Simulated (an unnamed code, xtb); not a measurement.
One start relaxed at several levels (xtb for GFN2-xTB, else the unnamed code in def2-TZVPD; the unnamed code runs restricted): [TiH(OH)4]−, start shape: square pyramidal, H at the apex, trans O/O, O/O.

```xyz
10

Ti     0.0341     0.1213     0.1836
H      0.6167     1.3562     1.4836
O     -0.2244     1.4227    -1.6096
H     -0.0158     2.3597    -1.4697
O     -2.1811     0.1934     0.4353
H     -2.6804    -0.3881    -0.1592
O      0.0059    -1.7877     1.3372
H     -0.2746    -2.5673     0.8329
O      1.9628    -0.5585    -0.7076
H      2.7566    -0.1516    -0.3264
```
Charge -1, spin multiplicity 1.

The start has about Cs symmetry, which a relaxation tends to keep; saddle points are then followed down their imaginary modes, and whether a run stops on one can hang on numerical noise. Bonds are judged by distance (1.2 times the sum of covalent radii, 1.32 for bridging hydrogen, 1.5 where pieces are held stiffly; atoms across a flat four-ring of two O, N, S or halogen bridges, and doubly bridged s-block atoms, are not joined).

```json
[
 {"level": "GFN2-xTB", "first stationary point": "minimum", "lowering from it (kcal/mol)": "0.0", "final structure": "same bonds, square pyramidal, H at the apex, trans O/O, O/O", "point group": "C4", "O–Ti bonds (Å)": "1.857", "O–H bonds (Å)": "0.964", "Ti–H bonds (Å)": "1.649", "lowest mode (cm⁻¹)": "33", "rough cost (core-s, shared machine)": "-"},
 {"level": "B3LYP (VWN5)-D3(BJ)", "first stationary point": "first-order saddle, 114i cm⁻¹", "lowering from it (kcal/mol)": "4.8", "final structure": "…", "point group": "…", "O–Ti bonds (Å)": "…", "O–H bonds (Å)": "…", "Ti–H bonds (Å)": "…", "lowest mode (cm⁻¹)": "…", "rough cost (core-s, shared machine)": "2000"}
]
```

Problem. Estimate the withheld B3LYP (VWN5)-D3(BJ) entries.

Solution. 
- B3LYP (VWN5)-D3(BJ), final structure: same bonds, distorted trigonal bipyramidal, trans O/O
- B3LYP (VWN5)-D3(BJ), point group: Cs
- B3LYP (VWN5)-D3(BJ), O–Ti bonds (Å): 1.884 to 1.949
- B3LYP (VWN5)-D3(BJ), O–H bonds (Å): 0.958 to 0.964
- B3LYP (VWN5)-D3(BJ), Ti–H bonds (Å): 1.776
- B3LYP (VWN5)-D3(BJ), lowest mode (cm⁻¹): 138
